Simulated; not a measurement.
All-electron atom: Rf V in [Rn] 5f14. All-electron calculation, scalar-relativistic Kohn-Sham, PBE, spin-polarised, spherical densities, finite nucleus; Fermi nuclear charge, rms radius 5.95 fm (estimated from 0.836 A^(1/3) + 0.57 fm). Program: a radial shooting solver on a logarithmic mesh with Libxc functionals.

Radial electron density D(r) = 4 pi r^2 rho(r):

r (bohr)   D(r) (e/bohr)
0.0009991          43.41
0.001333           59.07
0.001777           78.37
0.00239            101.2
0.003187           124.3
0.004251           144.3
0.00567            156.2
0.007623           155.7
0.01017            144.8
0.01356            135.3
0.01823            145.7
0.02432            180.1
0.03243            210.6
0.04326            200.4
0.05816            169.8
0.07757            184.9
0.1035             209.0
0.1391             162.8
0.1855             139.6
0.2474             158.4
0.33               105.5
0.4437             59.80
0.5918             59.08
0.7893             42.37
1.061              23.96
1.415              12.17
1.888              3.946
2.518             0.6353
3.385            0.03683
4.515          0.0006444

D(r) has 5 maxima, at r = 0.00650, 0.0351, 0.100, 0.240, 0.551 bohr, and minima at 0.0140, 0.0620, 0.174, 0.477 bohr, inside which lie 1.79, 10.61, 30.38, 63.18 electrons.

Cost: the calculation behind this took 0.35 s of wall time on one thread (processor not recorded).
